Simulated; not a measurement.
Q: The mean radii <r> (bohr) of the occupied orbitals of an atom or ion are listed with their occupations. Calculated with a radial shooting solver on a logarithmic mesh with Libxc functionals: Dirac Kohn-Sham, PBEsol, spin-unpolarised, spherical densities, point nucleus.

orbital      occ.      <r>
1s1/2           2  0.01432
2s1/2           2  0.05942
2p1/2           2  0.04833
2p3/2           4  0.05815
3s1/2           2   0.1546
3p1/2           2   0.1455
3p3/2           4   0.1633
3d3/2           4   0.1411
3d5/2           6   0.1463
4s1/2           2   0.3375
4p1/2           2   0.3366
4p3/2           4   0.3725
4d3/2           4   0.3710
4d5/2           6   0.3820
4f5/2           6   0.3761
4f7/2           8   0.3817
5s1/2           2   0.7144
5p1/2           2   0.7474
5p3/2           4   0.8275
5d3/2           4   0.9427
5d5/2           6   0.9719
6s1/2           2    1.573
6p1/2     1.66667    1.745
6p3/2     3.33333    1.939
7p1/2    0.333333    3.875
7p3/2    0.666667    4.194

Name the element and its charge. Open shells, if any, are shared by 2j + 1.

A: Z = 89, actinium, charge +3: Ac3+ in [Hg] 6p5 7p1. The 1s radius gives Z: for a bare nucleus <r> = (2 gamma + 1)/(2Z) with gamma = sqrt(1 - (Z/c)^2), 0.01416 bohr for Z = 89, and screening makes it slightly larger (0.01432 here). The occupations add up to 86, and the charge is Z minus that.

The run behind this needed 0.24 s of wall time on one thread (processor not recorded).
